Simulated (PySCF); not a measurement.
## Mayer bond orders and bond lengths

Zr(C5H4OMe)Cl3, C6H7Cl3OZr (singlet state).
Z-matrix (Å and degrees, PBE0-D3(BJ)/def2-SVP geometry), rows numbered from 1:
```
Zr
C   1  2.5600
O   2  1.3315  1  121.17
C   3  1.4088  2  117.21  1    85.54
C   2  1.4211  1   71.27  3  -117.61
C   5  1.4189  1   72.19  2   114.11
C   6  1.4111  1   72.68  5   115.15
C   2  1.4190  1   71.20  5  -117.67
H   4  1.1035  3  111.22  2   -59.84
H   4  1.0961  3  106.66  2  -178.79
H   4  1.1031  3  111.28  2    62.26
H   5  1.0884  1  119.46  2  -122.50
H   6  1.0887  1  116.94  5  -122.72
H   7  1.0899  1  116.60  6  -122.93
H   8  1.0873  1  119.07  2   124.72
Cl  1  2.3638  2  104.27  5   170.24
Cl  1  2.3555  2  140.99  5    29.12
Cl  1  2.3544  2   88.72  5   -84.59
```

Bond orders from the PBE0/pcSseg-1 (def2-TZVP on Zr) density (PySCF). Geometry: PBE0-D3(BJ)/def2-SVP; no solvent, vibrations or thermal averaging. Atoms past krypton carry effective core potentials; spin–orbit coupling is left out.

(1) Set the Mayer orders of the bonds between heavy atoms beside their lengths.

Results:

(1) 
| bond | length (Å) | Mayer order |
| --- | --- | --- |
| Zr1–C2 | 2.560 | 0.247 |
| Zr1–C5 | 2.497 | 0.357 |
| Zr1–C6 | 2.466 | 0.349 |
| Zr1–C7 | 2.450 | 0.370 |
| Zr1–C8 | 2.495 | 0.349 |
| Zr1–Cl16 | 2.364 | 1.076 |
| Zr1–Cl17 | 2.355 | 1.084 |
| Zr1–Cl18 | 2.354 | 1.105 |
| C2–O3 | 1.332 | 1.021 |
| C2–C5 | 1.421 | 1.214 |
| C2–C8 | 1.419 | 1.217 |
| O3–C4 | 1.409 | 0.894 |
| C5–C6 | 1.419 | 1.202 |
| C6–C7 | 1.411 | 1.230 |
| C7–C8 | 1.425 | 1.176 |

By pair of heavy elements: C–Zr: lowest Zr1–C2 (0.247, 2.560 Å), highest Zr1–C7 (0.370, 2.450 Å). Cl–Zr: lowest Zr1–Cl16 (1.076, 2.364 Å), highest Zr1–Cl18 (1.105, 2.354 Å). C–O: lowest O3–C4 (0.894, 1.409 Å), highest C2–O3 (1.021, 1.332 Å). C–C: lowest C7–C8 (1.176, 1.425 Å), highest C6–C7 (1.230, 1.411 Å).

Task: And the bonds to hydrogen?

Result: C–H: 0.94 to 0.98 (7 bonds).

Task: Sum the orders of all bonds at each heavy atom with more than one neighbour.

Result: Zr1 4.937, C2 3.699, O3 1.915, C4 3.753, C5 3.757, C6 3.761, C7 3.755, C8 3.713. Orders between atoms that aren't bonded are not in these sums.

The Mayer order sums products of elements of PS (density times overlap matrix) between the two atoms' basis functions, so it depends on the basis set.

The PBE0/pcSseg-1 Zr:def2-TZVP NMR shielding run behind this (18 atoms in its input) took 4.3 min of wall time on one thread of Intel Xeon at 2.5 GHz, with a peak memory of 1.5 GiB. The host was shared with other jobs.
